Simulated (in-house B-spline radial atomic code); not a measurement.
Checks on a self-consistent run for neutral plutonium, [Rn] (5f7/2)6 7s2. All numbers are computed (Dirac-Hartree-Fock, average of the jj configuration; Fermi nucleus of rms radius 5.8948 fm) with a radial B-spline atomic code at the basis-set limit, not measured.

```csv
orbital,q,ε (Eh),<1/r>,<r²>,small-component weight
1s1/2,2,-4508.68828,127.25,0.000246464,0.13384
2s1/2,2,-856.04967,32.3381,0.0036151,0.0317
2p1/2,2,-825.15789,32.2691,0.00248424,0.031836
2p3/2,4,-668.39057,23.3523,0.00364361,0.026694
3s1/2,2,-220.74703,11.7512,0.0233618,0.010934
3p1/2,2,-206.69152,11.6498,0.0209772,0.010885
3p3/2,4,-170.01730,9.29843,0.0270388,0.0093889
3d3/2,4,-147.96432,9.18198,0.0202892,0.0092449
3d5/2,6,-140.69097,8.71605,0.021902,0.0088701
4s1/2,2,-58.62438,5.02686,0.107815,0.0039761
4p1/2,2,-52.20059,4.91587,0.107391,0.0038761
4p3/2,4,-42.41733,4.13483,0.133389,0.0033414
4d3/2,4,-32.18113,3.94987,0.132202,0.0031173
4d5/2,6,-30.38976,3.78762,0.140518,0.0029804
4f5/2,6,-16.87584,3.51472,0.132912,0.0026146
4f7/2,8,-16.44378,3.45683,0.13673,0.0025623
5s1/2,2,-13.63378,2.21737,0.463536,0.0012642
5p1/2,2,-10.97707,2.1106,0.500726,0.001176
5p3/2,4,-8.67399,1.82048,0.622984,0.0009853
5d3/2,4,-4.59492,1.60458,0.778739,0.00079557
5d5/2,6,-4.40480,1.53205,0.843286,0.00073983
5f7/2,6,-0.28358,0.969926,2.42593,0.00032485
6s1/2,2,-2.18239,0.921787,2.32931,0.00029776
6p1/2,2,-1.30828,0.816606,2.92545,0.00023779
6p3/2,4,-0.95469,0.695216,3.88949,0.00018036
7s1/2,2,-0.18872,0.278538,22.6798,2.5981e-05
```

Electron-electron repulsion V_ee = 10554.7328 hartree.

Question: What total energy follows from the eigenvalues?

Answer: The eigenvalues count the repulsion twice, so E = Σqε - V_ee = -19101.096 - 10554.733 = -29655.829 hartree; the run printed -29655.829.

Question: Does the Dirac virial theorem hold?

Answer: For a point nucleus E = -2c²Σq·w, with w the small-component weight. Here Σq·w = 0.78876 and c = 137.0360, so the ratio E/(-2c²Σq·w) is 1.001074; the finite nucleus accounts for the departure from 1.

Question: What diamagnetic shielding (Lamb formula) and susceptibility (Langevin formula) do the radii give?

Answer: σ = (α²/3)Σq<1/r> = 818.018/(3·137.036²) = 14520 ppm, and χ = -0.79199×10⁻⁶·Σq<r²> = -81.77×10⁻⁶ cm³/mol with Σq<r²> = 103.24 bohr². Both are non-relativistic formulas without the paramagnetism of open shells; for so heavy an element the full relativistic shielding is larger by tens of per cent and can be twice as large.

Time and hardware: the run behind this took 2.3 s (wall time) on one thread (processor not recorded).
